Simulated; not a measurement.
Reactions of C3H5F3O (`COC(F)C(F)F`).

Computed with an electronic-structure code on PBE0-D4/def2-TZVP structures; ΔE is electronic, products minus reactants. CCSD(T)/CBS is the MP2 limit (def2-TZVPP, def2-QZVPP) plus CCSD(T) − MP2 in def2-TZVPP, frozen cores. This one scheme is used for every species, atoms too. For atomizations the MP2-based limit and the directly extrapolated one differ by several kJ/mol either way, and by 10 to 25 for some Ge, Se and Sn compounds, so smaller differences from it don't rank the levels. DFT in def2-TZVPP. B3LYP here is the variant with VWN-RPA as its local correlation; programs differ in this. Open shells (•) are unrestricted, without spin–orbit coupling. Spin–orbit coupling would lower the free atoms: a little for C, F, O. One conformer a species, not always the lowest.

```csv
reaction,CCSD/CBS(def2) (eV),HF/CBS(def2) (eV),B3LYP-D4 (eV),r2SCAN-D4 (eV)
`COC(F)C(F)F` + H₂ → `FCC(F)F` + CH₃OH,-0.63,-0.72,-0.55,-0.47
`COC(F)C(F)F` → `CC(F)OC(F)F`,-0.69,-0.69,-0.68,-0.74
`COC(F)C(F)F` → 3 C• + 3 F• + 5 H• + O•,48.21,34.50,48.91,49.32
`COC(F)C(F)F` → `F[C]F` + `COCF`,2.58,2.26,2.52,2.70
`COC(F)C(F)F` + `OC(F)F` → `FC(F)OC(F)F` + `COCF`,0.30,0.18,0.23,0.23
`COC(F)C(F)F` + `CC(F)CF` → `CC(F)(CF)C(F)F` + `COCF`,-0.08,0.01,-0.07,-0.09
`COC(F)C(F)F` + H₂ → `COCF` + `FCF`,-0.49,-0.65,-0.49,-0.38
`COC(F)C(F)F` + H–F → `COC(F)F` + `FCF`,0.10,-0.17,-0.02,-0.03
`COC(F)C(F)F` → `FCOCC(F)F`,-0.07,-0.06,-0.07,-0.05
`COC(F)C(F)F` + H–F → `FC(F)C(F)F` + CH₃OH,0.28,0.11,0.22,0.21
```

Task: Give the CCSD(T)/CBS values in the same order. (Best estimate.)

Result: Computed: -0.57, -0.70, 49.08, 2.58, 0.29, -0.10, -0.44, 0.12, -0.07, 0.31 eV.

Largest T1 diagnostic: 0.017, for `F[C]F`.

Wall-clock times of runs on species here (2 to 14 atoms): PBE0-D4/def2-TZVPP single point (16 runs), 0.05 to 7.5 s each on 2 to 8 threads, plus one NVIDIA H100 GPU for 3 of the runs; PBE0-D4/def2-TZVP vibrational analysis (14 runs), 0.15 s to 2.4 min each on 2 to 8 threads, plus one NVIDIA H100 GPU for 2 of the runs. They ran on various AMD EPYC and Arm Neoverse processors (where recorded). Some hosts and some GPUs were shared, and the program was a development build.
